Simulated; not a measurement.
Species: Am. Configuration: [Rn] 5f7 7s2 (the NIST ground configuration). Method: scalar-relativistic Kohn-Sham, PBE, spin-polarised, spherical densities, finite nucleus; open shells are filled with parallel spins first (spin-orbit coupling, left out, can overturn this in heavy ions); Fermi nuclear charge, rms radius 5.9048 fm; computed with a radial shooting solver on a logarithmic mesh with Libxc functionals.

Normalised radial functions P(r) = r R(r), r in bohr:

r           5f up  7s down
0.000862   0.0000   0.0189
0.001012   0.0000   0.0208
0.001187   0.0000   0.0228
0.001393   0.0000   0.0250
0.001635   0.0000   0.0272
0.001934   0.0000   0.0296
0.002269   0.0000   0.0318
0.002663   0.0000   0.0339
0.003125   0.0000   0.0357
0.003668   0.0000   0.0371
0.004304   0.0000   0.0380
0.005091   0.0000   0.0380
0.005975   0.0000   0.0369
0.007011   0.0000   0.0345
0.008228   0.0001   0.0304
0.009656   0.0001   0.0245
0.01142    0.0002   0.0160
0.0134     0.0004   0.0058
0.01573    0.0007  -0.0063
0.01846    0.0013  -0.0197
0.02166    0.0023  -0.0332
0.02562    0.0040  -0.0459
0.03007    0.0068  -0.0542
0.03529    0.0113  -0.0565
0.04141    0.0186  -0.0505
0.0486     0.0300  -0.0348
0.05749    0.0483  -0.0083
0.06746    0.0740   0.0231
0.07917    0.1100   0.0540
0.0929     0.1581   0.0753
0.109      0.2185   0.0777
0.1279     0.2884   0.0552
0.1513     0.3644   0.0069
0.1776     0.4270  -0.0501
0.2084     0.4632  -0.0962
0.2446     0.4549  -0.1089
0.287      0.3861  -0.0751
0.3395     0.2412   0.0035
0.3984     0.0398   0.0905
0.4676    -0.2027   0.1492
0.5487    -0.4543   0.1466
0.6439    -0.6775   0.0739
0.7617    -0.8450  -0.0525
0.8939    -0.9214  -0.1720
1.049     -0.9173  -0.2417
1.231     -0.8482  -0.2319
1.445     -0.7365  -0.1406
1.709     -0.5981   0.0192
2.005     -0.4659   0.1950
2.353     -0.3467   0.3566
2.762     -0.2475   0.4762
3.241     -0.1701   0.5397
3.803     -0.1127   0.5447
4.499     -0.0699   0.4920
5.279     -0.0419   0.4009
6.195     -0.0235   0.2937
7.27      -0.0122   0.1934
8.532     -0.0058   0.1132
10.09     -0.0023   0.0555
11.84     -0.0008   0.0239
13.9      -0.0003   0.0086

5f up: eigenvalue -3.712 eV, 1 radial node at r = 0.410 bohr, <r> = 1.34 bohr, 90 % of the charge inside 2.19 bohr. 7s down: eigenvalue -3.579 eV, 6 radial nodes at r = 0.0145, 0.0601, 0.154, 0.337, 0.713, 1.68 bohr, <r> = 4.23 bohr, 90 % of the charge inside 6.27 bohr.

The calculation behind this took 0.34 s of wall time on one thread (processor not recorded).
